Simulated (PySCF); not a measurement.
Al(Me)(OH)2(OH2) (CH7AlO3), SMILES O.[CH3][Al]([OH])[OH] (of its parts, which are bonded in the computed structure), neutral, multiplicity 1.

Geometry optimised at PBE0-D3(BJ)/def2-SVP. Other conformers were not sampled.

Level of theory: PBE/def2-TZVP (PySCF).

Isolated molecule, no solvent.

Computed frontier levels, gap, dipole moment and polarisability:
```yaml
highest_occupied_level: -6.21 eV
lowest_empty_level: -0.59 eV
orbital_gap: 5.62 eV
dipole_moment: 0.74 D
quadrupole, principal values (traceless, Buckingham form, about the centre of nuclear charge): -8.80, 2.02, 6.79 D·Å
mean_static_polarisability: 52.7 bohr³ (7.80 Å³)
polarisability_principal_values: 48.6, 51.6, 57.8 bohr³
```
